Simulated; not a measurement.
Reaction (substitution at a C–C bond): `Cc1cc(C)on1` + `N[SiH](N)S` → `CN[SiH](N)S` + `Cc1ccno1`

Isolated molecules relaxed with PBE0-D4/def2-TZVP; ΔE leaves out vibrations. CCSD(T)/CBS adds triple-zeta CCSD(T) − MP2 to the extrapolated MP2 energy (def2 sets, frozen cores). DFT in def2-TZVPP. B3LYP here is the variant with VWN-RPA as its local correlation; programs differ in this. One conformer a species, not always the lowest.

`Cc1cc(C)on1`:

Cartesian coordinates in Å:
```
C -1.550 1.965 0.478
C -0.521 0.895 0.437
C -0.335 -0.120 -0.538
C 0.736 -0.816 -0.088
C 1.477 -1.990 -0.594
O 1.165 -0.275 1.058
N 0.370 0.802 1.385
H -2.555 1.537 0.494
H -1.416 2.577 1.370
H -1.478 2.607 -0.403
H -0.909 -0.300 -1.432
H 2.525 -1.738 -0.777
H 1.034 -2.340 -1.525
H 1.455 -2.805 0.134
```

`N[SiH](N)S`:

Z-matrix (Å, degrees):
```
Si
N 1 1.703
S 1 2.151 2 102.0
N 1 1.707 2 106.3 3 126.2
H 1 1.489 2 119.7 3 -116.4
H 2 1.006 1 121.4 3 39.3
H 2 1.006 1 120.4 3 -168.6
H 3 1.343 1 94.0 2 -152.6
H 4 1.008 1 120.3 2 -57.7
H 4 1.007 1 119.4 2 157.8
```

`CN[SiH](N)S`:

Z-matrix (Å, degrees):
```
C
N 1 1.447
H 1 1.094 2 111.1
H 1 1.097 2 113.3 3 122.0
H 1 1.093 2 109.4 3 -118.1
Si 2 1.705 1 124.0 3 148.2
H 2 1.009 1 113.5 3 -59.6
S 6 2.154 2 119.6 1 81.6
N 6 1.704 2 106.0 1 -163.6
H 6 1.489 2 104.4 1 -35.8
H 8 1.342 6 93.8 2 -94.5
H 9 1.007 6 120.7 2 46.6
H 9 1.006 6 120.8 2 -162.4
```

`Cc1ccno1`:

Cartesian coordinates in Å:
```
C 0.240 -1.685 -0.234
C 0.059 -0.220 -0.164
C -0.244 0.641 0.840
C -0.257 1.901 0.199
N 0.012 1.806 -1.071
O 0.213 0.465 -1.303
H 0.090 -2.128 0.750
H 1.245 -1.935 -0.581
H -0.474 -2.131 -0.931
H -0.429 0.410 1.875
H -0.454 2.876 0.620
```

| species | B3LYP energy (Eh) |
| --- | --- |
| `Cc1cc(C)on1` | -324.81116 |
| `N[SiH](N)S` | -801.01629 |
| `CN[SiH](N)S` | -840.33147 |
| `Cc1ccno1` | -285.47400 |

Question: Work out ΔE.

Answer: ΔE = (-840.33147) + (-285.47400) − (-324.81116) − (-801.01629) = 0.02198 Eh = +57.7 kJ/mol. CCSD(T)/CBS gives +60.2 kJ/mol.

Largest T1 diagnostic among the species: 0.015.

Wall times of runs on species here (10 to 14 atoms): PBE0-D4/def2-TZVPP single point (4 runs), 3 to 4.7 s each on 2 to 4 threads, plus one NVIDIA H100 GPU for one of the runs; PBE0-D4/def2-TZVP vibrational analysis (3 runs), 2.1 to 3.1 min each on 2 to 4 threads, plus one NVIDIA H100 GPU for one of the runs. They ran on various AMD EPYC, Arm Neoverse and Intel Xeon processors. The hosts and some GPUs were shared with other jobs. The program was a development build.
